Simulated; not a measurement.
`C[SiH](C)OP` + `BN[SiH3]` → `BN[SiH](C)C` + `[SiH3]OP`  (redistribution)

Program: an electronic-structure code. Geometries: PBE0-D4/def2-TZVP. ΔE: electronic, gas phase. CCSD(T)/CBS adds triple-zeta CCSD(T) − MP2 to the extrapolated MP2 energy (def2 sets, frozen cores). DFT in def2-TZVPP. One conformer a species, not always the lowest.

`C[SiH](C)OP`:

Z-matrix (Å, degrees):
```
C
Si 1 1.857
H 1 1.093 2 110.8
H 1 1.092 2 110.9 3 -120.1
H 1 1.093 2 110.6 3 119.9
C 2 1.862 1 112.5 3 -58.9
O 2 1.663 1 106.1 3 61.5
H 2 1.491 1 110.4 3 178.8
H 6 1.093 2 111.1 1 57.2
H 6 1.094 2 110.6 1 -62.9
H 6 1.093 2 110.9 1 177.6
P 7 1.640 2 126.6 1 173.4
H 12 1.426 7 98.8 2 134.2
H 12 1.426 7 98.9 2 -132.6
```

`BN[SiH3]`:

```xyz
9

B     1.320    0.751   -0.351
N     0.490   -0.368   -0.231
Si   -1.156   -0.388    0.350
H     0.895    1.826   -0.034
H     2.435    0.619   -0.768
H     0.884   -1.256   -0.508
H    -2.069   -0.918   -0.697
H    -1.524    1.003    0.698
H    -1.274   -1.269    1.542
```

`BN[SiH](C)C`:

Z-matrix (Å, degrees):
```
Si
N 1 1.756
C 1 1.860 2 109.9
C 1 1.867 2 109.5 3 123.1
H 1 1.492 2 107.4 3 -119.6
B 2 1.396 1 129.0 3 -5.2
H 2 1.012 1 115.2 3 175.1
H 3 1.092 1 111.4 2 62.6
H 3 1.093 1 109.4 2 -177.9
H 3 1.092 1 111.5 2 -58.2
H 4 1.093 1 110.8 2 176.3
H 4 1.093 1 111.3 2 56.6
H 4 1.093 1 110.8 2 -63.6
H 6 1.198 2 119.6 1 0.5
H 6 1.199 2 119.7 1 -179.5
```

`[SiH3]OP`:

Z-matrix (Å, degrees):
```
Si
O 1 1.650
H 1 1.481 2 106.6
H 1 1.486 2 110.4 3 119.2
H 1 1.486 2 110.3 3 -120.1
P 2 1.645 1 128.7 3 159.1
H 6 1.424 2 98.0 1 -145.8
H 6 1.426 2 98.9 1 121.1
```

```csv
level,ΔE (eV)
ωB97X-V,0.07
HF/def2-TZVPP,0.07
HF/def2-QZVPP,0.07
MP2/CBS(def2),0.06
```

What does CCSD(T)/CBS give? (An estimate is asked.)

Computed: +0.06 eV. The listed levels differ from it by 0.01, 0.01, 0.01, 0.00 eV.

Largest T1 diagnostic among the species: 0.012.

CCSD(T)/CBS has its own doubt, a few kJ/mol and more with outer-core shells, so smaller differences from it don't rank the levels.

Wall times of runs on species here (8 to 15 atoms): PBE0-D4/def2-TZVPP single point (4 runs), 1 to 15 s each; wB97X-V/def2-TZVPP single point (4 runs), 3.1 to 20 s each; PBE0-D4/def2-TZVP relaxation (4 runs), 9 to 64 s each; MP2/def2-QZVPP single point (4 runs), 6 to 98 s each; PBE0-D4/def2-TZVP vibrational analysis (3 runs), 32 s to 3.4 min each; CCSD(T)/def2-TZVPP single point (4 runs), 13 s to 12 min each. They ran on 2 to 4 threads of various AMD EPYC and Arm Neoverse processors. The hosts were shared with other jobs. The program was a development build.
